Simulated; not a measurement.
PBE-D3(BJ) against PBE0-D3(BJ) for ScCl3, multiplicity 1. Each level is taken at its own relaxed geometries (where no basis is named, def2-TZVP; DFT functionals carry a dispersion term only where D3 is named).

The structure compared is the lowest at PBE0-D3(BJ) among those that both levels reach and that pass the checks made (modes over 15 cm⁻¹, clear bonding, no singlet with degenerate open orbitals and, where defined, T1 under 0.022 for singlets or 0.03 for open shells and <S²> within 0.1 of the pure value). Its geometry at PBE0-D3(BJ):

```xyz
4

Sc     0.0000     0.0000     0.0000
Cl     2.2688     0.0000     0.0000
Cl    -1.1344     1.9648     0.0000
Cl    -1.1344    -1.9648     0.0000
```
Charge 0, spin multiplicity 1.

```
quantity                               PBE-D3(BJ)  PBE0-D3(BJ)  PBE-D3(BJ) − PBE0-D3(BJ)
-------------------------------------  ----------  -----------  ------------------------
mean Cl–Sc bond (Å)                         2.279        2.269                    +0.010
highest mode (cm⁻¹)                           470          484                       -14
harmonic zero-point energy (kcal/mol)        2.16         2.25                     -0.08
```

The ab initio and DFT runs are restricted. Only some starts were tried; other isomers or loose complexes may lie lower. Modes are matched by rank, not by symmetry. 

PBE0-D3(BJ) is itself an approximate functional, so these are differences between two approximations. Differences are taken before rounding.
Like structures have the same bonds, angles within 12° and torsions within 30°; open shells and d-metal species must also agree within 0.045 Å and 12 % in the top mode, and such a diatomic may not be both longer by over 0.015 Å and stiffer by over 3 % at one level, to screen out the grossest mismatches of electronic state.
Bonds are judged by distance (1.2 times the sum of covalent radii, 1.32 for bridging hydrogen, 1.5 where pieces are held stiffly; atoms across a flat four-ring of two O, N, S or halogen bridges, and doubly bridged s-block atoms, are not joined).
